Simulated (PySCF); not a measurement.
Ranking problems on computed properties.

All species are isolated and taken at one optimised geometry, non-relativistic unless stated. Electronic properties by PySCF.

Dipoles, sizes and rotational constants follow the conformer. The torsions of the flexible species, by atom-mapped SMILES:
- `[O:1]=[C:2]([OH:3])[c:4]1[cH:5][cH:6][cH:7][o:8]1`: O1–C2–C4–C5 0°, H–O3–C2–O1 0°
- `[CH3:1][CH2:2][SiH:3]([CH2:4][CH3:5])[CH2:6][CH3:7]`: C1–C2–Si3–C4 60°, C2–Si3–C4–C5 59°, C2–Si3–C6–C7 -59°
- `[NH2:1][CH2:2][C@@H:3]1[CH2:4][Si@@H:5]([CH2:6][F:7])[NH:8]1`: N1–C2–C3–C4 -73°, C4–Si5–C6–F7 -128°, H–N1–C2–C3 -60°, H–N1–C2–C3 58°
- `[CH3:1][Si@@H:2]([PH2:3])[CH2:4][SiH3:5]`: C1–Si2–C4–Si5 -59°, H–P3–Si2–C1 -83°, H–P3–Si2–C1 -175°
- `[CH3:1][CH:2]([CH3:3])[P:4]([CH3:5])[CH2:6][C:7]#[N:8]`: C1–C2–P4–C5 -71°, C2–P4–C6–C7 164°
- `[CH3:1][CH2:2][Si@H:3]([CH2:4][SiH3:5])[SiH2:6][F:7]`: C1–C2–Si3–C4 63°, C2–Si3–C4–Si5 170°, C2–Si3–Si6–F7 -53°

The conformers of `C[C@@H](O)C[SiH2][SiH2][SiH2]F` and `CC(=O)[C@@H]1C[C@H]2CC[C@@H]1C2` aren't listed.

Question: Rank by HOMO–LUMO gap, lowest first (PBE0/pcSseg-1 at GFN2-xTB geometries).
A. `C[C@@H](O)C[SiH2][SiH2][SiH2]F`
B. `O=C(O)c1ccco1`
C. `CC[SiH](CC)CC`
D. `N1[Si@@H](C[C@H]1CN)CF`

Answer: B (5.88 eV), D (6.77 eV), A (7.72 eV), C (8.95 eV).

Question: By how much do the two ends of that ranking differ?

Answer: By 3.07 eV, between `CC[SiH](CC)CC` and `O=C(O)c1ccco1`.

Question: Rank by HOMO energy, lowest first (PBE0/pcSseg-1 at GFN2-xTB geometries).
A. `C[Si@@H](P)C[SiH3]`
B. `F[SiH2][Si@@H](C[SiH3])CC`
C. `CC(=O)[C@@H]1C[C@H]2CC[C@@H]1C2`
D. `CC(C)P(C)CC#N`
E. `CC[SiH](CC)CC`
F. `C[C@@H](O)C[SiH2][SiH2][SiH2]F`
G. `NC[C@@H]1C[Si@@H](CF)N1`

Answer: B (-8.17 eV), F (-8.02 eV), E (-7.84 eV), A (-7.30 eV), D (-7.15 eV), C (-7.03 eV), G (-6.45 eV).

Question: Rank by dipole moment, lowest first (PBE0/pcSseg-1 at GFN2-xTB geometries).
A. `CC[SiH](CC)CC`
B. `NC[C@@H]1C[Si@H](N1)CF`
C. `C(P(CC#N)C)(C)C`
D. `C([Si@H]([SiH2]F)CC)[SiH3]`
E. `C[Si@@H](P)C[SiH3]`

Answer: A (0.48 D), E (1.36 D), B (2.14 D), D (2.31 D), C (4.75 D).

Question: Give the two extremes of that set in atomic units.

Answer: `CC[SiH](CC)CC`: 0.19 au; `CC(C)P(C)CC#N`: 1.87 au.

Question: Rank by smallest rotational constant, highest first (GFN2-xTB).
A. `O=C(O)c1ccco1`
B. `C[Si@@H](P)C[SiH3]`
C. `CC[Si@H](C[SiH3])[SiH2]F`
D. `C#C/C=C\C#C`
E. `CC(C)P(C)CC#N`

Answer: D (1.938 GHz), A (1.256 GHz), B (1.168 GHz), E (0.823 GHz), C (0.618 GHz).

Question: Give the two extremes of that set in cm⁻¹.

Answer: `CC[Si@H](C[SiH3])[SiH2]F`: 0.0206 cm⁻¹; `C#C/C=C\C#C`: 0.0646 cm⁻¹.

Run times: 9 timed runs behind this (inputs of 10 to 24 atoms) took 10 s to 4.3 min of wall time each (median 41 s), on one thread of various Arm Neoverse and Intel Xeon processors (where recorded). Some hosts were shared with other jobs, which can slow a run.
